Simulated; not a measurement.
GeHMe2(NHMe) (C3H11GeN). Charge 0, multiplicity 1. Geometry PBE0-D4/def2-SVP, basis def2-TZVP.

| run | HOMO (eV) | LUMO (eV) |
| --- | --- | --- |
| A | -6.26 | 0.97 |
| B | -5.86 | 0.60 |
| C | -4.89 | 0.18 |
| D | -9.64 | 3.45 |
| E | -6.45 | 1.42 |
| F | -5.16 | 0.83 |

HSE06 is defined as in plane-wave codes, on full-range PBE exchange.

Task: The runs used HF, HSE06, PBE, PBE0, r2SCAN, r2SCAN0. Estimate which is which.

Result: A PBE0 (25 % exact exchange); B HSE06 (range-separated); C PBE (0 % exact exchange); D HF (100 % exact exchange); E r2SCAN0 (25 % exact exchange); F r2SCAN (0 % exact exchange). Exact exchange lowers occupied and raises empty levels; among semilocal functionals meta-GGAs tend to open the gap a little, and such runs are hard to tell apart. The gap grows from 5.07 eV (PBE) to 13.08 eV (HF).

Timing: 6 timed runs behind this (inputs of 16 atoms) took 2.4 to 6 s of wall time each (median 4.1 s), on 4 threads of Arm Neoverse V1. Among them: PBE0-D4/def2-TZVP single point, 4 s. The hosts were shared, and the program was a development build.
